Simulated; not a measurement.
Molecule: C3H4O, charge 0, multiplicity 1. SMILES: O=C1CC1
Structure (B3LYP-D3(BJ)/def2-TZVP minimum search):
```
C
H 1 1.0839
H 1 1.0839 2 114.69
C 1 1.4653 2 118.84 3 149.21
O 4 1.1941 1 147.60 2 -73.96
C 4 1.4653 5 147.60 1 180.00
H 6 1.0839 4 118.84 5 -73.96
H 6 1.0839 7 114.69 4 -149.21
```
Charge 0, spin multiplicity 1.

B3LYP/6-31G* beside other levels, property by property. Set-up: each state is the SCF solution reached for its charge and spin; non-relativistic; atomisation electronic, to ground-state atoms; no spin-orbit coupling; UHF or UKS for open shells; dispersion terms only where a functional's name holds one; 6-31G* and kin with 6d, 5d where marked; 6-311+G** with 5d; frozen cores in correlated levels. CBS(X,Y): correlation extrapolated as X^-3; Hartree-Fock from the larger set. [CCSD(T)-MP2]/basis is that difference in the basis named. Ab initio and DFT rows: single points at B3LYP-D3(BJ) geometries, with unscaled harmonic terms from B3LYP/6-31G* at its own minima, enthalpies of formation by atomisation with measured atoms. Levels can end on unlike triplets.

Measured values: NIST CCCBDB, as tabulated in the package chemicals; dipoles are vibrational averages. Coupled cluster is a level with limits of its own, used here on species with T1 under 0.025 (0.045 for open shells) and stable references: (a) RI-MP2/CBS(aug-cc-pVTZ,aug-cc-pVQZ)+[CCSD(T)-MP2]/aug-cc-pVTZ; (b) CCSD(T)/CBS(cc-pVTZ,cc-pVQZ).

```json
[
 {"property": "size of the dipole moment (D)", "B3LYP/6-31G*": "2.74", "PBE/6-31G*": "2.59", "B3LYP/STO-3G": "1.46", "B3LYP/6-311+G**": "3.05", "to compare with": "2.67 measured"},
 {"property": "enthalpy of formation at 298 K (kcal/mol)", "B3LYP/6-31G*": "8.0", "PBE/6-31G*": "-28.2", "B3LYP/STO-3G": "-87.9", "B3LYP/6-311+G**": "14.1", "to compare with": "7.7 coupled cluster (b)"},
 {"property": "atomisation energy (kcal/mol)", "B3LYP/6-31G*": "803.1", "PBE/6-31G*": "839.3", "B3LYP/STO-3G": "899.0", "B3LYP/6-311+G**": "797.1", "to compare with": "803.5 coupled cluster (b)"},
 {"property": "vertical triplet-singlet gap, E(triplet) - E(singlet) (eV)", "B3LYP/6-31G*": "3.24", "PBE/6-31G*": "3.17", "B3LYP/STO-3G": "3.30", "B3LYP/6-311+G**": "3.22", "to compare with": "3.58 coupled cluster (a)"},
 {"property": "vertical ionisation energy to the doublet (eV)", "B3LYP/6-31G*": "9.27", "PBE/6-31G*": "9.05", "B3LYP/STO-3G": "7.68", "B3LYP/6-311+G**": "9.51", "to compare with": "9.68 coupled cluster (a)"}
]
```

As the rows show:
- size of the dipole moment: B3LYP/6-31G* lies 0.07 D above the measured value.
- enthalpy of formation at 298 K: B3LYP/6-31G* lies 0.3 kcal/mol above coupled cluster.
- atomisation energy: B3LYP/6-31G* lies 0.4 kcal/mol below coupled cluster.
- vertical triplet-singlet gap, E(triplet) - E(singlet): B3LYP/6-31G* lies 0.34 eV below coupled cluster.
- vertical ionisation energy to the doublet: B3LYP/6-31G* lies 0.41 eV below coupled cluster.

The properties are those with a value to compare with, at most eight drawn at random. No case is left out for the size of its miss. Left out are saddle points of the reference geometry, anions that the best level run finds unbound, excited spin states, species near biochemistry, cases with under five habitual levels, runs that failed or whose electronic state is in doubt, and table entries that another table contradicts.
